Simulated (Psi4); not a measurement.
BO, charge +1, singlet, geometry from GFN2-xTB (a state made from the parent by changing its charge), atoms displaced at random by about 0.02 Å a coordinate; PBE/STO-3G (Psi4 1.11).

Input for Psi4:
```
memory 2 GB

molecule mol {
1 1
B    -0.004931   -0.018316   -0.726195
O     0.001546   -0.016432    0.419314
}

set {
  basis sto-3g
  reference rks
}

optimize('pbe')
print_variables()
```

Write the output that Psi4 gives for this input, abridged.


```
gradient() will perform analytic gradient computation.

   => Loading Basis Set <=

    Name: STO-3G
    Role: ORBITAL
    Keyword: BASIS

         ---------------------------------------------------------
                                   SCF
               by Justin Turney, Rob Parrish, Andy Simmonett
                          and Daniel G. A. Smith
                              RKS Reference
         ---------------------------------------------------------

  ==> Geometry <==

    Molecular point group: c2v
    Full point group: C_inf_v

    Geometry (in Angstrom), charge = 1, multiplicity = 1:

       Center              X                  Y                   Z               Mass
    ------------   -----------------  -----------------  -----------------  -----------------
         B            0.000000000000    -0.000000000000    -0.678510111775    11.009305360000
         O            0.000000000000     0.000000000000     0.467018748649    15.994914619570

  Running in c2v symmetry.

  Rotational constants: A = ************  B =      1.97004  C =      1.97004 [cm^-1]
  Rotational constants: A = ************  B =  59060.20119  C =  59060.20119 [MHz]
  Nuclear repulsion =   18.478005363349535

  Charge       = 1
  Multiplicity = 1
  Electrons    = 12
  Nalpha       = 6
  Nbeta        = 6

  ==> Algorithm <==

  SCF Algorithm Type is DF.
  DIIS enabled.
  MOM disabled.
  Fractional occupation disabled.
  Guess Type is SAD.
  Energy threshold   = 1.00e-08
  Density threshold  = 1.00e-08
  Integral threshold = 1.00e-12

  ==> Primary Basis <==

  Basis Set: STO-3G
    Blend: STO-3G
    Number of shells: 6
    Number of basis functions: 10
    Number of Cartesian functions: 10
    Spherical Harmonics?: true
    Max angular momentum: 1

  ==> DFT Potential <==

   => LibXC <=

    Version 7.1.2
    S. Lehtola, C. Steigemann, M. J. T. Oliveira, and M. A. L. Marques,  SoftwareX 7, 1–5 (2018) (10.1016/j.softx.2017.11.002)

   => Composite Functional: PBE <=

    PBE GGA Exchange-Correlation Functional

    J.P. Perdew et. al., Phys. Rev. Lett., 77(18), 3865-3868, 1996

    Deriv               =              1
    GGA                 =           TRUE
    Meta                =          FALSE

    Exchange Hybrid     =          FALSE
    MP2 Hybrid          =          FALSE

   => Exchange Functionals <=

    1.0000     XC_GGA_X_PBE

   => Correlation Functionals <=

    1.0000     XC_GGA_C_PBE

   => LibXC Density Thresholds  <==

    XC_GGA_C_PBE:  1.00E-12
[...]
  @DF-RKS Final Energy:   -98.12692132963416
    Total Energy =                        -98.1269213296341576
  @DF-RKS Final Energy:   -98.14989571806532
    Total Energy =                        -98.1498957180653235
  @DF-RKS Final Energy:   -98.15033469867740
    Total Energy =                        -98.1503346986773977
  @DF-RKS Final Energy:   -98.15037059710718
    Total Energy =                        -98.1503705971071838
  @DF-RKS Final Energy:   -98.15037364208698
    Total Energy =                        -98.1503736420869757
  @DF-RKS Final Energy:   -98.15037389770744
    Total Energy =                        -98.1503738977074391
[...]

    			-----------------------------------------

	                            ===> Fragment 1 <==

	 Z (Atomic Numbers)          Masses                          Geom
	       5.000000            11.009305          0.00000000 -0.00000000 -1.40621613
	       8.000000            15.994915          0.00000000  0.00000000  0.96789906

	 - Coordinate -           - BOHR/RAD -       - ANG/DEG -
	 R(1,2)           =         2.374115           1.256328

	        --- Internal Coordinate Step in ANG or DEG, aJ/ANG or AJ/DEG ---
	-------------------------------------------------------------------------------
	           Coordinate      Previous         Force          Change          New
	           ----------      --------        ------          ------        ------
	               R(1,2)       1.25633        0.00171        0.00012       1.25645
	-------------------------------------------------------------------------------

	                                 ==> Convergence Check <==

	Measures of convergence in internal coordinates in au.

	Criteria marked as inactive (o), active & met (*), and active & unmet ( ).

	----------------------------------------------------------------------------------------------
	   Step    Total Energy     Delta E     Max Force     RMS Force      Max Disp      RMS Disp
	----------------------------------------------------------------------------------------------
	  Convergence Criteria     1.00e-06 *    3.00e-04 *             o    1.20e-03 *             o
	----------------------------------------------------------------------------------------------
	     6     -98.15037390   -2.56e-07 *    2.08e-04 *    2.08e-04 o    2.33e-04 *    2.33e-04 o  ~
	----------------------------------------------------------------------------------------------

Next Geometry in Ang
	Fragment 1 (Ang)

	    B   0.0000000000  -0.0000000000  -0.7441991958
	    O   0.0000000000   0.0000000000   0.5122517894

    Final optimized geometry and variables:
    Molecular point group: c2v
    Full point group: C_inf_v

    Geometry (in Angstrom), charge = 1, multiplicity = 1:

    B            0.000000000000     0.000000000000    -0.744137530302
    O            0.000000000000     0.000000000000     0.512190123910

  Variable Map:
  ----------------------------------------------------------------------------
[...]
  Array Variable Map:
  ----------------------------------------------------------------------------
[...]
Optimizer: Optimization complete!
```
